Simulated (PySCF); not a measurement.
## Nuclear repulsion and electron count by hand

System: C2H, charge +1, singlet, at a GFN2-xTB geometry (a state made from the parent by changing its charge). Level: WB97X/STO-3G (PySCF). Sums are taken with unrounded values, so a last digit can differ.

Coordinates (Å):

```
atom        x        y         z
----  -------  -------  --------
C1    0.00000  0.00000  -0.71786
C2    0.00000  0.00000   0.45572
H3    0.00000  0.00000   1.57287
```

Work out the nuclear repulsion energy and the numbers of alpha and beta electrons.

In atomic units each pair adds Z_i Z_j / r_ij, with r in bohr (1 bohr = 0.529177 Å).
| pair | r (Å) | r (bohr) | Z_i Z_j | term (Eh) |
|---|---|---|---|---|
| C1-C2 | 1.1736 | 2.2177 | 36 | 16.2327 |
| C1-H3 | 2.2907 | 4.3288 | 6 | 1.3860 |
| C2-H3 | 1.1172 | 2.1111 | 6 | 2.8421 |
The sum is 20.4609 Eh; PySCF gives 20.4609 Eh. The atomic numbers add up to 13, so at charge +1 there are 12 electrons; multiplicity 1 means 0 unpaired, so 6 alpha and 6 beta.
